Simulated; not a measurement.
Reactions of `[CH3][GeH2][SiH2]P`.

Isolated molecules relaxed with PBE0-D4/def2-TZVP; ΔE leaves out vibrations. CCSD(T)/CBS is the MP2 limit (def2-TZVPP, def2-QZVPP) plus CCSD(T) − MP2 in def2-TZVPP, frozen cores. This one scheme is used for every species. DFT in def2-TZVPP. For Ge, Se outer-core shells are correlated without core-valence functions, which leaves a few kJ/mol of doubt a bond. Scalar relativity is left out up to krypton. One conformer a species, not always the lowest.

| reaction | ωB97X-V (eV) |
| --- | --- |
| `[CH3][GeH2][SiH2]P` + `BC` → `B[CH2][GeH2][CH3]` + `[SiH3]P` | 0.13 |
| `[CH3][GeH2][SiH2]P` + NH₃ → `N[SiH2]P` + `[CH3][GeH3]` | -0.26 |
| `[CH3][GeH2][SiH2]P` + HCl → `P[SiH2]Cl` + `[CH3][GeH3]` | -0.81 |
| `[CH3][GeH2][SiH2]P` + `C=NC#N` → `N#C[SiH2]P` + `C=[N][GeH2][CH3]` | -0.64 |
| `[CH3][GeH2][SiH2]P` → `C[SiH2][GeH2][PH2]` | -0.17 |
| `[CH3][GeH2][SiH2]P` → `[CH3][GeH]` + `[SiH3]P` | 1.95 |
| `[CH3][GeH2][SiH2]P` + `N=CO` → `[CH3][GeH2]/[N]=C\O` + `[SiH3]P` | 0.20 |
| `[CH3][GeH2][SiH2]P` + H₂Se → `[CH3][GeH2][SeH]` + `[SiH3]P` | -0.46 |
| `[CH3][GeH2][SiH2]P` + `C#COCC` → `C#C[O][GeH2][CH3]` + `CC[SiH2]P` | -0.93 |
| `[CH3][GeH2][SiH2]P` + H₂S → `[CH3][GeH2][SH]` + `[SiH3]P` | -0.33 |

(1) Give the CCSD(T)/CBS values in the same order. (Estimate.)

Largest T1 diagnostic: 0.016, for `C=NC#N`.

## Answers

(1) The calculation gave: 0.10, -0.21, -0.76, -0.72, -0.16, 1.91, 0.21, -0.44, -0.94, -0.29 eV.

Wall-clock times of runs on species here (2 to 13 atoms): PBE0-D4/def2-TZVPP single point (23 runs), 0.2 to 23 s each; PBE0-D4/def2-TZVP vibrational analysis (16 runs), 1.5 s to 2.8 min each. They ran on 2 to 4 threads of various AMD EPYC, Arm Neoverse and Intel Xeon processors (where recorded). Some hosts were shared with other jobs. The program was a development build.
